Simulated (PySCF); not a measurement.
AlO, doublet, geometry from GFN2-xTB (such geometries of metal compounds can be far from the true shape); CCSD/STO-3G run with PySCF.

A correct input:

Input for PySCF:
```python
from pyscf import gto, scf, cc

mol = gto.Mole()
mol.atom = '''
    Al   -0.000000   -0.000000   -0.598151
    O     0.000000    0.000000    0.971996
'''
mol.basis = 'sto-3g'
mol.charge = 0
mol.spin = 1
mol.verbose = 4
mol.build()

mf = scf.UHF(mol)
mf.kernel()

mycc = cc.CCSD(mf)
mycc.kernel()
print('E(CCSD) = %.10f' % mycc.e_tot)
mf.analyze()
```

It converges to -312.86394 Eh.

Edit:
```diff
-mycc = cc.CCSD(mf)
+mycc = cc.CCSD(mf, frozen=11)
 mycc.kernel()
```

What happens when this is run?

frozen was given a count of electrons, but PySCF reads it as a number of orbitals, and 11 is more than the 10 occupied beta orbitals. The run stops with an error: `ValueError: cannot reshape array of size 2 into shape (4,4)`.

Edit:
```diff
 mol.spin = 1
+mol.unit = 'Bohr'
 mol.build()
```

What does the program do after this edit?

unit='Bohr' was typed over coordinates in ångström. The run ends without an error, but with the wrong result: -310.33437 Eh against -312.86394 Eh for the correct input (2.53 Eh). Signs: nuclear repulsion 66.24 Eh in place of 35.05 Eh; <S^2> 0.75 in place of 0.77.

Edit:
```diff
 mol.charge = 0
-mol.spin = 1
+mol.spin = 2
 mol.build()
```

What happens when this is run?

spin was given the multiplicity 2S+1, but PySCF reads 2S. The program stops before any SCF cycle: `RuntimeError: Electron number 21 and spin 2 are not consistent`.

Edit:
```diff
 mol.charge = 0
-mol.spin = 1
+mol.spin = 3
 mol.build()
```

What does the program do after this edit?

The spin was typed as 3, another state of the same parity. The run ends without an error, but with the wrong result: -312.66230 Eh against -312.86394 Eh for the correct input (126.5 kcal/mol). Signs: electrons (alpha, beta) 12, 9 in place of 11, 10; <S^2> 3.76 in place of 0.77.
